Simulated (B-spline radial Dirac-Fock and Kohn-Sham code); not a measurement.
**X-ray scattering factor of Pa⁸⁺**

System: Pa⁸⁺, configuration [Xe] 4f14 5d10 6s2 6p3.

Model: Dirac-Fock orbitals of the configuration average with a finite nucleus. Program: a B-spline atomic structure program. f₀ is the Fourier transform of the spherical electron density, S the Waller-Hartree incoherent function, and s = sin θ/λ. The electron scattering factor follows from the Mott-Bethe formula f_e = 0.023934 Å⁻¹·(Z − f₀)/s².

| s (Å⁻¹) | f₀ | S | f_e (Å) |
| --- | --- | --- | --- |
| 0 | 83.000 | 0.000 | – |
| 0.05 | 82.412 | 0.576 | 82.219 |
| 0.1 | 80.724 | 2.150 | 24.594 |
| 0.15 | 78.144 | 4.352 | 13.675 |
| 0.2 | 74.952 | 6.801 | 9.602 |
| 0.25 | 71.437 | 9.243 | 7.491 |
| 0.3 | 67.838 | 11.564 | 6.159 |
| 0.35 | 64.323 | 13.741 | 5.212 |
| 0.4 | 60.985 | 15.788 | 4.490 |
| 0.45 | 57.863 | 17.734 | 3.917 |
| 0.5 | 54.958 | 19.606 | 3.450 |
| 0.6 | 49.750 | 23.200 | 2.742 |
| 0.7 | 45.237 | 26.612 | 2.235 |
| 0.8 | 41.322 | 29.818 | 1.858 |
| 0.9 | 37.917 | 32.787 | 1.569 |
| 1 | 34.931 | 35.484 | 1.342 |
| 1.1 | 32.276 | 37.895 | 1.162 |
| 1.2 | 29.881 | 40.038 | 1.016 |
| 1.4 | 25.707 | 43.726 | 0.797 |
| 1.6 | 22.260 | 46.928 | 0.643 |
| 1.8 | 19.516 | 49.838 | 0.528 |
| 2 | 17.421 | 52.524 | 0.440 |
| 2.5 | 14.178 | 58.377 | 0.294 |
| 3 | 12.143 | 62.912 | 0.210 |
| 3.5 | 10.315 | 66.232 | 0.158 |
| 4 | 8.634 | 68.709 | 0.123 |
| 5 | 6.243 | 72.258 | 0.081 |
| 6 | 5.055 | 74.726 | 0.057 |

f₀ starts at the number of electrons, 83, and has fallen to half at s ≈ 0.80 Å⁻¹. The sum of ⟨r²⟩ over the electrons is 32.28 bohr². For an ion f_e diverges as s goes to zero, because of the net charge.

Values without a named source are computed, but for edge energies of neutral atoms, which are taken from tables.
